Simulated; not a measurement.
`[NH2][AlH][CH2][SiH2]Cl` + `O[SiH2][SiH3]` → `[NH2][AlH][O][SiH2][SiH3]` + `C[SiH2]Cl`  (ligand exchange at the Al–C bond)

Computed with an electronic-structure code on PBE0-D4/def2-TZVP structures; ΔE is electronic, products minus reactants. CCSD(T)/CBS adds triple-zeta CCSD(T) − MP2 to the extrapolated MP2 energy (def2 sets, frozen cores). One conformer a species, not always the lowest.

`[NH2][AlH][CH2][SiH2]Cl`:

Cartesian coordinates in Å:
```
N -0.256 1.956 0.951
Al -0.052 0.287 1.478
C -0.241 -1.166 0.177
Si 0.427 -0.858 -1.513
Cl -0.583 0.728 -2.387
H -0.464 2.232 0.004
H -0.180 2.764 1.548
H 0.286 0.010 3.001
H -1.306 -1.413 0.082
H 0.252 -2.059 0.582
H 1.863 -0.483 -1.475
H 0.255 -1.999 -2.448
```

`O[SiH2][SiH3]`:

```xyz
9

O     1.699    0.833    0.842
Si    0.882    0.238   -0.467
Si   -1.222   -0.629    0.110
H     1.283    1.535    1.344
H     0.690    1.288   -1.510
H     1.751   -0.827   -1.025
H    -1.931   -1.099   -1.111
H    -2.052    0.428    0.754
H    -1.099   -1.766    1.061
```

`[NH2][AlH][O][SiH2][SiH3]`:

```xyz
13

N     0.137   -2.339    0.726
Al   -1.066   -1.250    1.408
O    -0.992    0.390    1.006
Si   -0.399    1.689    0.226
Si    0.910    1.027   -1.608
H     0.896   -2.069    0.121
H     0.162   -3.332    0.895
H    -2.195   -1.772    2.369
H     0.437    2.505    1.152
H    -1.517    2.551   -0.249
H     1.985    0.095   -1.159
H     0.088    0.309   -2.621
H     1.556    2.196   -2.266
```

`C[SiH2]Cl`:

Z-matrix (Å, degrees):
```
C
Si 1 1.857
H 1 1.092 2 110.8
H 1 1.094 2 110.0 3 119.8
H 1 1.092 2 110.8 3 -120.4
Cl 2 2.062 1 109.6 3 60.1
H 2 1.483 1 111.6 3 178.7
H 2 1.483 1 111.5 3 -58.5
```

| species | HF/CBS(def2) energy (Eh) |
| --- | --- |
| `[NH2][AlH][CH2][SiH2]Cl` | -1086.96154 |
| `O[SiH2][SiH3]` | -656.33914 |
| `[NH2][AlH][O][SiH2][SiH3]` | -954.02419 |
| `C[SiH2]Cl` | -789.34174 |

(1) Work out ΔE.

Largest T1 diagnostic among the species: 0.012.

## Answers

(1) ΔE = (-954.02419) + (-789.34174) − (-1086.96154) − (-656.33914) = -0.06525 Eh = -171.3 kJ/mol. CCSD(T)/CBS gives -146.9 kJ/mol.

From PBE to PBE0 (25 % exact exchange), in def2-TZVPP and without D4, ΔE moves by −4.7 kJ/mol. In def2-TZVPP, CCSD(T) changes the Hartree–Fock value by +21.2 kJ/mol (the triples alone add +3.5 kJ/mol) and MP2 changes it by +20.6 kJ/mol.

Wall times of runs on species here (8 to 13 atoms): PBE0-D4/def2-TZVPP single point (4 runs), 2.6 to 4.5 s each on 2 to 4 threads; PBE0-D4/def2-TZVP relaxation (4 runs), 17 to 71 s each on 2 to 4 threads; PBE0-D4/def2-TZVP vibrational analysis (2 runs), 74 to 80 s each on 2 threads; CCSD(T)/def2-TZVPP single point (4 runs), 2.4 s to 4.4 min each on 2 to 4 threads, plus one NVIDIA H100 GPU for one of the runs. They ran on various AMD EPYC, Arm Neoverse and Intel Xeon processors (where recorded). Some hosts and some GPUs were shared, so the times are rough. The program was a development build.
